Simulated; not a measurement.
Be I, configuration [He] 2s2 (the NIST ground configuration). Method: non-relativistic Kohn-Sham, exchange-only PBE, spin-polarised, spherical densities, point nucleus; computed with a radial shooting solver on a logarithmic mesh with Libxc functionals.

Unscreened Slater integrals over Kohn-Sham orbitals (hartree). They are taken over the spin-up orbitals.

| integral | value |
|---|---|
| F0(2s,2s) | 0.34424 |
| F0(2s,1s) | 0.48975 |
| G0(2s,1s) | 0.030815 |
| F0(1s,1s) | 2.2463 |

The run behind this took 0.07 s (wall time) on one thread (processor not recorded).
